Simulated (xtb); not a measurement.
xtb input:

```bash
xtb mol.xyz --gfn 1 --sp --chrg 1 --uhf 0
```
mol.xyz:
```
4

W      0.18774383     0.02194714     0.25092013
O      1.39461519    -0.81431537    -0.57026527
O     -0.69629403    -1.18117543     1.02628591
Cl    -1.14585957     0.84351987    -1.30683853
```

### Question
Predict the final energy.

### Answer
-15.54597 Eh (GFN1-xTB).
